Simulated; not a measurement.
All-electron atom: Zr3+ in [Kr] 4d1. Calculated with a radial shooting solver on a logarithmic mesh with Libxc functionals: Dirac Kohn-Sham, PBE, spin-unpolarised, spherical densities, finite nucleus; open shells are shared between the two j in proportion to 2j + 1; Fermi nuclear charge, rms radius 4.2694 fm.

Radial electron density D(r) = 4 pi r^2 rho(r):

| r (bohr) | D(r) (e/bohr) |
|---|---|
| 0.002569 | 3.767 |
| 0.003427 | 6.101 |
| 0.004534 | 9.539 |
| 0.006047 | 14.66 |
| 0.008066 | 21.65 |
| 0.01076 | 30.32 |
| 0.01435 | 39.61 |
| 0.01914 | 47.32 |
| 0.02552 | 50.66 |
| 0.03404 | 48.39 |
| 0.04504 | 43.71 |
| 0.06008 | 43.41 |
| 0.08013 | 51.81 |
| 0.1069 | 60.98 |
| 0.1425 | 56.83 |
| 0.1901 | 42.07 |
| 0.2536 | 37.62 |
| 0.3382 | 45.01 |
| 0.4475 | 40.77 |
| 0.5968 | 22.38 |
| 0.796 | 10.74 |
| 1.062 | 9.288 |
| 1.416 | 7.090 |
| 1.889 | 2.984 |
| 2.519 | 0.6970 |
| 3.36 | 0.1032 |
| 4.445 | 0.01021 |
| 5.929 | 0.0004007 |

D(r) has 3 maxima, at r = 0.0261, 0.115, 0.366 bohr, and minima at 0.0529, 0.236 bohr, inside which lie 2.06, 11.10 electrons.

Cost: the run behind this took 0.11 s of wall time on one thread of Arm Neoverse V2. The host was shared with other jobs.
